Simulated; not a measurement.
Cost and result for the atomization energy of C₃H₉Sb (`CC[CH2][SbH2]`) (13 atoms, 12 bonds).

```xyz
13

C    -1.046    1.246    0.840
C    -0.136    0.515   -0.137
C     0.188   -0.897    0.315
Sb    1.481   -2.031   -1.004
H    -0.583    1.321    1.827
H    -1.268    2.259    0.497
H    -1.997    0.719    0.961
H    -0.607    0.483   -1.125
H     0.793    1.079   -0.267
H    -0.723   -1.493    0.428
H     0.682   -0.894    1.291
H     2.587   -0.740   -1.209
H     0.629   -1.569   -2.416
```

Charge 0, multiplicity 1. Correlated methods include outer-core shells of Sb, which these sets cover unevenly. Sb takes the def2 core potential. The structure was optimised at the PBE0-D4/def2-TZVP level. It is one conformer, not always the lowest. Program: an electronic-structure code. All runs use 4 threads of an Intel Xeon Platinum 8259CL on a shared host. Times are those of one run each, without the atoms' runs, and a repeat can differ threefold. Electronic energies, without spin–orbit coupling; frozen cores. CCSD(T)/CBS adds CCSD(T) − MP2 in def2-TZVPP to the MP2 limit, and its time is that of the two runs behind it. T1 = 0.012. With those shells the extrapolation isn't a true limit. B3LYP takes the VWN-RPA correlation (the form of Gaussian; ORCA's B3LYP/G).

CCSD(T)/CBS is a level of theory with its own doubt, some kJ/mol a heavy atom from the limit and from the frozen cores, so smaller differences don't rank the functionals.

```
                             level  functions  wall time  atomization (kcal/mol)  difference from CCSD(T)/CBS  per bond
   PBE-D4/def2-TZVPP (with forces)        269      3.3 s                  1098.5                         13.0       1.1
                PBE0-D4/def2-TZVPP        269        4 s                  1086.0                          0.5       0.0
r2SCAN-D4/def2-TZVPP (with forces)        269      5.5 s                  1082.9                         -2.6      -0.2
 B3LYP-D4/def2-TZVPP (with forces)        269      6.5 s                  1087.9                          2.4       0.2
                 B2PLYP/def2-TZVPP        269      7.5 s                  1072.4                        -13.1      -1.1
                ωB97X-V/def2-TZVPP        269      8.5 s                  1088.7                          3.2       0.3
  ωB97M-V/def2-TZVPP (with forces)        269       15 s                  1084.4                         -1.1      -0.1
                    MP2/def2-QZVPP        523       29 s                  1073.2                        -12.3      -1.0
                CCSD(T)/def2-TZVPP        269    3.1 min                  1060.9                        -24.6      -2.1
                 CCSD(T)/CBS(def2)          –    3.6 min                  1085.5                          0.0       0.0
```

In def2-TZVPP, CCSD(T) changes the Hartree–Fock value by +260.9 kcal/mol (the triples alone add +13.1 kcal/mol) and MP2 changes it by +258.7 kcal/mol; breaking electron pairs costs correlation energy, which Hartree–Fock lacks. The D4 term adds +9.9 kcal/mol with B3LYP and +5.2 kcal/mol with PBE0; it sums over pairs of atoms, weighted by their polarisabilities, and B3LYP, whose exchange is more repulsive, gets the larger term. From PBE to PBE0 (25 % exact exchange), in def2-TZVPP and without D4, the atomization energy moves by −11.5 kcal/mol: exact exchange takes away binding that semilocal exchange gives to molecules.
